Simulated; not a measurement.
`BC[SiH2][NH][AlH2]` + `CC` → `BC[SiH2]CC` + `[NH2][AlH2]`  (formal exchange of groups at the Si–N bond)

Program: an electronic-structure code. Geometries: PBE0-D4/def2-TZVP. ΔE: electronic, gas phase. CCSD(T)/CBS is the MP2 limit (def2-TZVPP, def2-QZVPP) plus CCSD(T) − MP2 in def2-TZVPP, frozen cores. This one scheme is used for every species. DFT in def2-TZVPP. B3LYP here is the variant with VWN-RPA as its local correlation; programs differ in this. Each species was taken in one conformer, which may not be the lowest.

Question: Is it downhill or uphill in electronic energy at CCSD(T)/CBS, and by how much? (Best estimate.)

Answer: Computed: Uphill: ΔE = +15.3 kcal/mol.

Question: What do these levels give: PBE-D4, r2SCAN-D4, PBE0-D4, ωB97X-V, ωB97M-V, PBE0, B3LYP, HF/def2-TZVPP, CCSD(T)/def2-TZVPP, MP2/def2-QZVPP, HF/CBS(def2), CCSD/CBS(def2)? (Estimate.)

Answer: The calculation gave: PBE-D4 13.4, r2SCAN-D4 15.0, PBE0-D4 14.2, ωB97X-V 14.9, ωB97M-V 14.8, PBE0 14.7, B3LYP 16.2, HF/def2-TZVPP 18.9, CCSD(T)/def2-TZVPP 15.6, MP2/def2-QZVPP 15.6, HF/CBS(def2) 19.1, CCSD/CBS(def2) 15.6 kcal/mol.

Largest T1 diagnostic among the species: 0.012.

The D4 term adds −0.8 kcal/mol with B3LYP and −0.5 kcal/mol with PBE0; it sums over pairs of atoms, weighted by their polarisabilities, and B3LYP, whose exchange is more repulsive, gets the larger term. From PBE to PBE0 (25 % exact exchange), in def2-TZVPP and without D4, ΔE moves by +0.8 kcal/mol. In def2-TZVPP, CCSD(T) changes the Hartree–Fock value by −3.4 kcal/mol (the triples alone add −0.4 kcal/mol) and MP2 changes it by −3.2 kcal/mol.

Wall times of runs on species here (6 to 16 atoms): PBE-D4/def2-TZVPP single point (4 runs), 0.75 to 4.3 s each; r2SCAN-D4/def2-TZVPP single point (4 runs), 1.1 to 7.5 s each; PBE0-D4/def2-TZVP relaxation (4 runs), 2.7 to 88 s each; CCSD(T)/def2-TZVPP single point (4 runs), 6 s to 21 min each. They ran on 2 to 4 threads of Arm Neoverse V1 (where recorded). Some hosts were shared, and the program was a development build.
